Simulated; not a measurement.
A set of 12 reactions (ligand exchange), with CCSD(T)/CBS values in kJ/mol:

```tsv
reaction	ΔE
`C=CSBO` + `OBF` → `OBOBF` + `C=CS`	-40.6
`C=C[SiH](O)O` + `N[SiH](O)Cl` → `O[SiH](O)N[SiH](O)Cl` + `C=C`	-78.5
`C=C(Cl)[SiH2][SiH3]` + `NCF` → `FCN[SiH2][SiH3]` + `C=CCl`	-31.3
`[GeH3][SiH]1CS1` + NH₃ → `N[SiH]1CS1` + GeH₄	-35.4
`[OH][Al]([Br])[O][SiH3]` + `[OH][GaH][SH]` → `[SiH3][O][GaH][SH]` + `[OH][Al]([OH])[Br]`	4.4
`[OH][Ga]([Cl])[Cl]` + H₂S → `[OH][Ga]([SH])[Cl]` + HCl	17.9
`CB[TeH]` + `NBN` → `CBNBN` + H₂Te	-46.0
`C[Se]BCl` + HCl → `ClBCl` + `C[SeH]`	-3.0
`C=C(F)[SiH2][AlH2]` + CH₃OH → `CO[SiH2][AlH2]` + `C=CF`	-82.0
`CO[AsH2]` + `S[S][GeH3]` → `[GeH3][S]S[AsH2]` + CH₃OH	-48.4
`[F][GeH2][SiH3]` + H₂S → `[F][GeH2][SH]` + SiH₄	-41.2
`C[NH][AlH][O][SiH3]` + NH₃ → `C[NH][AlH][NH2]` + `O[SiH3]`	78.2
```

Isolated molecules relaxed with PBE0-D4/def2-TZVP; ΔE leaves out vibrations. CCSD(T)/CBS adds triple-zeta CCSD(T) − MP2 to the extrapolated MP2 energy (def2 sets, frozen cores). This one scheme is used for every species. Functionals use def2-TZVPP. B3LYP here is the variant with VWN-RPA as its local correlation; programs differ in this. Elements past krypton have def2 core potentials. For As, Br, Ga, Ge, Se, Te outer-core shells are correlated without core-valence functions, which leaves a few kJ/mol of doubt a bond. Scalar relativity is left out up to krypton. One conformer a species, not always the lowest.

Question: Give the mean, mean absolute and largest difference (level minus CCSD(T)/CBS, kJ/mol) for: PBE-D4, r2SCAN-D4, B3LYP-D4, ωB97M-V, r2SCAN, PBE0, B3LYP, MP2/def2-TZVPP, CCSD/def2-TZVPP, HF/def2-QZVPP, MP2/def2-QZVPP, SCS-MP2/def2-QZVPP, HF/CBS(def2), MP2/CBS(def2). (Best estimate.)

Answer: Computed: 
```json
{"level": "PBE-D4", "mean": "2.9", "mean absolute": "5.8", "largest": "11.1"}
{"level": "r2SCAN-D4", "mean": "-0.4", "mean absolute": "1.0", "largest": "-3.8"}
{"level": "B3LYP-D4", "mean": "-1.8", "mean absolute": "2.7", "largest": "-7.1"}
{"level": "ωB97M-V", "mean": "-2.2", "mean absolute": "3.8", "largest": "-9.8"}
{"level": "r2SCAN", "mean": "-0.5", "mean absolute": "1.4", "largest": "-4.6"}
{"level": "PBE0", "mean": "0.9", "mean absolute": "3.0", "largest": "7.6"}
{"level": "B3LYP", "mean": "-2.1", "mean absolute": "5.4", "largest": "-10.9"}
{"level": "MP2/def2-TZVPP", "mean": "-0.7", "mean absolute": "2.3", "largest": "-8.6"}
{"level": "CCSD/def2-TZVPP", "mean": "-1.4", "mean absolute": "3.9", "largest": "9.1"}
{"level": "HF/def2-QZVPP", "mean": "-7.3", "mean absolute": "14.8", "largest": "-26.6"}
{"level": "MP2/def2-QZVPP", "mean": "-0.6", "mean absolute": "2.3", "largest": "-7.5"}
{"level": "SCS-MP2/def2-QZVPP", "mean": "-1.7", "mean absolute": "3.5", "largest": "-7.9"}
{"level": "HF/CBS(def2)", "mean": "-7.3", "mean absolute": "14.9", "largest": "-26.9"}
{"level": "MP2/CBS(def2)", "mean": "-0.3", "mean absolute": "2.8", "largest": "-6.8"}
```

The largest T1 diagnostic in the set is 0.014, for `[OH][GaH][SH]` (customary mark 0.02).

CCSD(T)/CBS is a level of theory with its own doubt, and the functionals carry their triple-zeta basis error, so these figures describe this set and don't rank the functionals.

Wall-clock times of runs on species here (2 to 13 atoms): PBE-D4/def2-TZVPP single point (44 runs), 0.2 to 10 s each on 2 to 4 threads, plus one NVIDIA H100 GPU for one of the runs; B3LYP-D4/def2-TZVPP single point (44 runs), 0.25 to 17 s each on 2 to 4 threads, plus one NVIDIA H100 GPU for one of the runs; B97M-V/def2-TZVPP single point (36 runs), 0.55 to 19 s each on 2 to 4 threads; CCSD(T)/def2-QZVPP single point (14 runs), 0.95 s to 5.6 min each on 2 to 4 threads, plus one NVIDIA H100 GPU for 4 of the runs; PBE0-D4/def2-TZVP relaxation (44 runs), 0.6 s to 2.4 min each on 2 to 4 threads, plus one NVIDIA H100 GPU for 2 of the runs; PBE0-D4/def2-TZVP vibrational analysis (36 runs), 1.5 s to 3.5 min each on 2 to 4 threads, plus one NVIDIA H100 GPU for one of the runs. They ran on various AMD EPYC, Arm Neoverse and Intel Xeon processors (where recorded). Some hosts and some GPUs were shared with other jobs. The program was a development build.
